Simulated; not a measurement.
Reactions of CH$_{4}$F$_{2}$GaN, SMILES `C[NH][Ga]([F])[F]`.

Isolated molecules relaxed with PBE0-D4/def2-TZVP; ΔE leaves out vibrations. CBS: MP2 limit from def2 TZ/QZ plus the TZ coupled-cluster correction, frozen cores. This one scheme is used for every species. Functionals use def2-TZVPP. B3LYP here is the variant with VWN-RPA as its local correlation; programs differ in this. def2 core potentials past Kr. For Ga, Ge, Hf, Se outer-core shells are correlated without core-valence functions, which leaves a few kJ/mol of doubt a bond. Scalar relativity is left out up to krypton. One conformer a species, not always the lowest.

```csv
reaction,CCSD(T)/CBS(def2) (kJ/mol)
`C[NH][Ga]([F])[F]` + NH₃ → `[NH2][Ga]([F])[F]` + CH₃NH₂,?
`C[NH][Ga]([F])[F]` + `BN[SiH2]Cl` → `BN(C)[SiH2]Cl` + `[NH2][Ga]([F])[F]`,-10
`C[NH][Ga]([F])[F]` + `CO[SiH](Cl)C#N` → `N#[C][Ga]([F])[F]` + `CN[SiH](Cl)OC`,?
`C[NH][Ga]([F])[F]` + `[CH3][Al]([NH2])[OH]` → `[CH3][Ga]([F])[F]` + `C[NH][Al]([NH2])[OH]`,-47
`C[NH][Ga]([F])[F]` + `O[SiH](F)[NH][GeH3]` → `C[N]([GeH3])[SiH](O)F` + `[NH2][Ga]([F])[F]`,-2
`C[NH][Ga]([F])[F]` + `CO[Si](F)(F)SC` → `C[S][Ga]([F])[F]` + `CN[Si](F)(F)OC`,-59
`C[NH][Ga]([F])[F]` + `[AlH2][SiH2][SiH3]` → `[F][Ga]([F])[SiH3]` + `CN[SiH2][AlH2]`,-12
`C[NH][Ga]([F])[F]` + `CB(C)N` → `[NH2][Ga]([F])[F]` + `CNB(C)C`,-5
`C[NH][Ga]([F])[F]` + `[F][Hf]([F])([F])[SeH]` → `[F][Ga]([F])[SeH]` + `C[NH][Hf]([F])([F])[F]`,-30
`C[NH][Ga]([F])[F]` + H₂ → `[F][GaH][F]` + CH₃NH₂,?
```

Task: Fill in the missing values. (Best estimate.)

Result: the program gave: `C[NH][Ga]([F])[F]` + NH₃ → `[NH2][Ga]([F])[F]` + CH₃NH₂: +2.6 kJ/mol; `C[NH][Ga]([F])[F]` + `CO[SiH](Cl)C#N` → `N#[C][Ga]([F])[F]` + `CN[SiH](Cl)OC`: -12.8 kJ/mol; `C[NH][Ga]([F])[F]` + H₂ → `[F][GaH][F]` + CH₃NH₂: +17.6 kJ/mol.

Largest T1 diagnostic: 0.015, for `C[NH][Hf]([F])([F])[F]`.

Wall times of runs on species here (2 to 15 atoms): PBE0-D4/def2-TZVPP single point (27 runs), 0.05 to 12 s each on 2 to 4 threads, plus one NVIDIA H100 GPU for 4 of the runs; PBE0-D4/def2-TZVP vibrational analysis (21 runs), 0.15 s to 3.6 min each on 2 to 4 threads, plus one NVIDIA H100 GPU for 2 of the runs. They ran on various AMD EPYC, Arm Neoverse and Intel Xeon processors (where recorded). Some hosts and some GPUs were shared with other jobs. The program was a development build.
